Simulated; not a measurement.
All-electron atom: the plutonium ion Pu19+ in [Xe] 4f14 5d7.

Calculated with a radial shooting solver on a logarithmic mesh with Libxc functionals: Dirac Kohn-Sham, PBE, spin-unpolarised, spherical densities, point nucleus; open shells are shared between the two j in proportion to 2j + 1.

Energy parts (hartree):
part                       energy
total                 -29574.2431
kinetic                36779.2228
electron-nucleus      -75736.8018
Hartree                 9866.3846
exchange-correlation    -483.0488

Orbitals (lengths in bohr, moments of r in powers of bohr):
| orbital | occ. | eigenvalue (hartree) | <r^2> | <r^4> |
|---|---|---|---|---|
| 1s1/2 | 2 | -4502.061 | 0.0002456 | 1.739e-07 |
| 2s1/2 | 2 | -859.6112 | 0.003608 | 0.00002335 |
| 2p1/2 | 2 | -829.6994 | 0.002476 | 0.00001329 |
| 2p3/2 | 4 | -672.9489 | 0.003639 | 0.00002605 |
| 3s1/2 | 2 | -229.3626 | 0.02335 | 0.0008293 |
| 3p1/2 | 2 | -215.8307 | 0.02094 | 0.0007014 |
| 3p3/2 | 4 | -179.4796 | 0.02703 | 0.001144 |
| 3d3/2 | 4 | -158.3630 | 0.02022 | 0.0007195 |
| 3d5/2 | 6 | -151.0815 | 0.02183 | 0.0008265 |
| 4s1/2 | 2 | -69.77450 | 0.1074 | 0.01652 |
| 4p1/2 | 2 | -63.64672 | 0.1069 | 0.01673 |
| 4p3/2 | 4 | -54.01638 | 0.1335 | 0.02592 |
| 4d3/2 | 4 | -44.35156 | 0.1318 | 0.02666 |
| 4d5/2 | 6 | -42.58733 | 0.1401 | 0.03001 |
| 4f5/2 | 6 | -29.88560 | 0.1307 | 0.02985 |
| 4f7/2 | 8 | -29.41313 | 0.1346 | 0.03156 |
| 5s1/2 | 2 | -26.13723 | 0.4351 | 0.2607 |
| 5p1/2 | 2 | -23.65694 | 0.4634 | 0.2991 |
| 5p3/2 | 4 | -21.10866 | 0.5623 | 0.4374 |
| 5d3/2 | 2.8 | -17.35709 | 0.6483 | 0.5948 |
| 5d5/2 | 4.2 | -16.92977 | 0.6805 | 0.6538 |
| 6s1/2 | 0 | -13.19733 | 1.428 | 2.714 |
| 6p1/2 | 0 | -12.16114 | 1.557 | 3.239 |
| 6p3/2 | 0 | -11.26028 | 1.807 | 4.340 |

The highest occupied level is 5d5/2 at -460.68 eV. Summed over all electrons, <r^2> = 13.35 bohr^2, which gives a Langevin (diamagnetic) susceptibility term of -10.6 x 10^-6 cm^3/mol.

The run behind this needed 0.24 s on one thread (processor not recorded).
